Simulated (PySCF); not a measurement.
Bonds: Ag1-C2 2.001 Å, Ag1-Cl4 2.270 Å, C2-O3 1.127 Å.

Geometry: PBE0-D3(BJ)/def2-SVP; GIAO shifts from PySCF, gas phase, scalar relativity only through the core potential, averaged over equivalent atoms.

At PBE0/pcSseg-1 (def2-TZVP on Ag) (98 basis functions, 4.5 s wall time on 1 thread of an Arm Neoverse V1, shared host):
```json
{"atoms": "C2", "δ (ppm)": "172.6"}
{"atoms": "O3", "δ (ppm)": "387.1"}
{"atoms": "Cl4", "δ (ppm)": "-63.1"}
```

Referencing at the same level of theory: ¹³C (184.41 ppm) vs TMS; ¹⁷O (334.56 ppm) vs H2O; ³⁵Cl (943.27 ppm) vs HCl.

**Question.** Estimate the result of repeating the calculation with B3LYP/pcSseg-1 (def2-TZVP on Ag).

**Answer.** 
```json
{"atoms": "C2", "δ at B3LYP/pcSseg-1 (def2-TZVP on Ag)": "169.7", "change": "-2.9"}
{"atoms": "O3", "δ at B3LYP/pcSseg-1 (def2-TZVP on Ag)": "385.1", "change": "-2.0"}
{"atoms": "Cl4", "δ at B3LYP/pcSseg-1 (def2-TZVP on Ag)": "-41.4", "change": "+21.7"}
```

Shifts are taken against calculated references (same method and geometry level): TMS for ¹³C (σref 179.24); H2O for ¹⁷O (σref 334.04); ³⁵Cl (σref 930.46) against HCl.

The largest change is at Cl4 (chlorine bonded to Ag). Cost: 98 basis functions, 4.4 s wall time on 1 thread of an Arm Neoverse V1, shared host.

Ag is described by an effective core potential, so it has no shielding of its own here; spin–orbit effects on the atoms bonded to it, which can be large, are absent, and the values of these neighbours are rough. Unscaled 17O shifts of doubly bonded oxygen tend to come out too high, by tens of ppm or more. Experimental scales use liquid or dissolved standards, which lie at an offset from isolated H2O (liquid H2O: subtract about 36 ppm).
